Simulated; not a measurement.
Correlation energies from several functionals, in hartree. Species: Sr [Kr] 5s2; Fr+ [Rn]; Si4+ [Ne]; Xe [Xe]. Method: non-relativistic Kohn-Sham, exchange-only B88, spin-polarised, spherical densities, point nucleus; computed with a radial shooting solver on a logarithmic mesh with Libxc functionals. Every spin shell is full or empty, so the densities are truly spherical. Functionals are evaluated on that one density, not self-consistently.

[
 {"functional": "PW92", "Sr": "-3.4394", "Fr+": "-9.0589", "Si4+": "-0.87674", "Xe": "-5.1764"},
 {"functional": "Chachiyo", "Sr": "-3.3907", "Fr+": "-8.9625", "Si4+": "-0.86195", "Xe": "-5.1091"},
 {"functional": "LYP", "Sr": "-1.8341", "Fr+": "-4.6943", "Si4+": "-0.42900", "Xe": "-2.7447"},
 {"functional": "PW91", "Sr": "-2.0035", "Fr+": "-5.7462", "Si4+": "-0.43328", "Xe": "-3.1449"},
 {"functional": "OP (B88)", "Sr": "-1.7650", "Fr+": "-4.6076", "Si4+": "-0.43393", "Xe": "-2.6648"},
 {"functional": "TPSS", "Sr": "-1.8509", "Fr+": "-5.3567", "Si4+": "-0.39291", "Xe": "-2.9162"},
 {"functional": "revTPSS", "Sr": "-1.8807", "Fr+": "-5.4013", "Si4+": "-0.40172", "Xe": "-2.9518"},
 {"functional": "r2SCAN", "Sr": "-1.8704", "Fr+": "-5.4017", "Si4+": "-0.38200", "Xe": "-2.9237"},
 {"functional": "B95", "Sr": "-2.2295", "Fr+": "-6.6671", "Si4+": "-0.46950", "Xe": "-3.5518"}
]

Time and hardware: 4 timed runs behind this took 0.08 to 0.26 s of wall time each, on one thread (processor not recorded).
